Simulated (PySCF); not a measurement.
Problem. What does the PBE0-D3(BJ)/def2-SVP structure of TiMeCl3 (`[CH3][Ti]([Cl])([Cl])[Cl]`) look like in three dimensions? (Singlet state.)

Solution. 
```
atom  x, y, z in Å
Ti1   -0.099   -0.007   -0.933
C2     0.158   -0.014    1.057
H3    -0.839    0.032    1.524
H4     0.760    0.868    1.328
H5     0.677   -0.947    1.332
Cl6    1.916   -0.010   -1.734
Cl7   -1.212    1.810   -1.322
Cl8   -1.223   -1.816   -1.335
```

Orientation and origin are arbitrary. Atoms count from 1 in this order. All 3 Cl–Ti bonds measure 2.166 to 2.168 Å. Ti1 (titanium bonded to C and 3 Cl) is distorted tetrahedral (angles from 104.3° to 114.4°).

Bonds between heavy atoms (Å): Ti1–C2 2.007, Ti1–Cl6 2.168, Ti1–Cl7 2.166, Ti1–Cl8 2.167.

The calculation used PBE0-D3(BJ)/def2-SVP geometry optimisation, gas phase (PySCF).

PBE0-D3(BJ)/def2-SVP frequencies: not computed here.


Q: What does the PBE0-D3(BJ)/def2-SVP structure of stannane, `[SnH4]` look like in three dimensions?

A: 
Z-matrix in Å and degrees, rows numbered from 1:
```
Sn
H   1  1.7110
H   1  1.7110  2  109.41
H   1  1.7110  2  109.44  3  -119.99
H   1  1.7110  2  109.43  3   120.04
```

Sn1 (tin bonded to 4 H) is tetrahedral (angles from 109.4° to 109.6°).

Computed, not measured: PBE0-D3(BJ)/def2-SVP geometry optimisation, gas phase, def2 core potentials past Kr in PySCF.

Point group: Td (tolerance 0.08 Å). PBE0-D3(BJ)/def2-SVP frequencies: not computed here.


Task: Give a GFN2-xTB geometry of `O=C(O)C(F)F`.

Result: 
Z-matrix in Å and degrees, rows numbered from 1:
```
O 
C   1  1.1915
O   2  1.3262  1  125.57
C   2  1.5457  1  124.99  3  -178.91
F   4  1.3431  2  110.78  1     1.55
F   4  1.3514  2  109.91  1  -117.08
H   3  0.9723  2  111.43  1     2.84
H   4  1.1020  2  111.38  1   123.01
```

The 2 C–O bonds span 1.191 Å (O1=C2, drawn double) to 1.326 Å (C2–O3, drawn single), a spread of 0.135 Å.

Structure optimised with GFN2-xTB, isolated species.

Point group: C1 (no symmetry element, even within 0.4 Å). Not checked by GFN2-xTB frequencies. One conformer, not necessarily the lowest (O1–C2–O3–H 3°, O1–C2–C4–F5 2°).

The numbers are calculated, not measured.


Give a PBE0-D3(BJ)/def2-SVP geometry of MoSeF4 (`[F][Mo]([F])([F])([F])=[Se]`). (Singlet state.)

Z-matrix in Å and degrees, rows numbered from 1:
```
Mo
Se  1  2.2003
F   1  1.8353  2  105.20
F   1  1.8353  2  105.18  3   -90.02
F   1  1.8352  2  105.13  3   179.97
F   1  1.8352  2  105.12  3    89.99
```

Mo1 (molybdenum bonded to 4 F and Se) is square pyramidal (τ5 = (β − α)/60° = 0.00 from the two widest angles, 149.7° and 149.7° (0 for a square pyramid, 1 for a trigonal bipyramid)). All 4 F–Mo bonds measure 1.835 Å.

Theory: PBE0-D3(BJ)/def2-SVP geometry optimisation, gas phase, def2 core potentials past Kr in PySCF 2.14.0.

Point group: C4v (every atom within 0.08 Å of its image). Stationary, but not proved a minimum.

Time and hardware: 4 timed runs behind this (inputs of 5 to 8 atoms) took 5.5 s to 2.4 min of wall time each, on one thread of AMD EPYC or Intel Xeon Platinum 8375C (where recorded). Some hosts were shared with other jobs.
